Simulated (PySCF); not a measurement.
Identify the compound

Molecular formula: C$_{8}$H$_{11}$P. Simulated spectra:

1H NMR (400 MHz, computed): δ 8.58 (m, 1H), 7.72 (m, 1H), 2.76 (m, 3H), 2.38 (s, 3H), 2.32 (s, 3H).

13C{1H} NMR (computed): δ 174.7 (C), 162.0 (CH), 146.6 (C), 144.0 (C), 139.9 (CH), 26.7 (CH3), 25.8 (CH3), 18.2 (CH3).

[PySCF: geometry: PBE0-D3(BJ)/def2-SVP; NMR shieldings at PBE0/pcSseg-1/GIAO; rapidly exchanging positions averaged; single conformer; non-relativistic; no solvent]

Chemical shifts δ = σref − σ; TMS for 1H (σ = 31.27 ppm), 13C (σ = 184.41 ppm), all at this level.

Which of these isomers gave the spectra?
A. C=CP1C=CC(C)C=C1
B. C=Cc1c[pH]c(C)c1C
C. Cc1ccpc(C)c1C

## Answers

C. 

1. 8 carbon signals for 8 carbons: no two carbons are equivalent.
2. Carbon types of the structure: 3 × C, 2 × CH, 3 × CH3, which accounts for all hydrogens.
3. δC 174.7, 146.6, 144.0: substituted aromatic carbon.
4. δC 162.0, 139.9: aromatic CH.
5. δC 26.7, 25.8, 18.2: methyl carbon on an aromatic ring; saturated and bonded to C and H only.
6. δH 8.58, 7.72: hydrogen on an aromatic CH; the ring current deshields protons in the ring plane.
7. δH 2.76, 2.38, 2.32: hydrogen on a methyl carbon on an aromatic ring; benzylic-type position, deshielded by the ring.

The others: C=CP1C=CC(C)C=C1 would give 6 carbon signals, not 8; C=Cc1c[pH]c(C)c1C would give 7 signals for carbon-bound and other non-exchanging H, not 5.

Splittings by 31P in the carbon and heteronuclear signals aren't shown, as no couplings were computed. Shifts are as computed. Against solution values, carbons near 30 ppm lie about +2 ppm off and those near 130 ppm about +5 ppm. Of 1211 compounds with measured shifts, 218 miss one by over three times the rms of a fit or turn the order of signals round; such compounds aren't used in these exercises. No couplings were computed; multiplicities are counted from neighbouring protons, with m where these are inequivalent, close in shift, in a saturated or five-membered ring or joined by F or P, and br s for small geminal =CH2 splittings.

Run times: 3 timed runs behind this (PBE0/pcSseg-1 NMR shielding; inputs of 20 atoms) needed 67 to 73 s of wall time each, on one thread of Arm Neoverse N1 or Arm Neoverse V1 (where recorded). Some hosts were shared, so the times are rough.
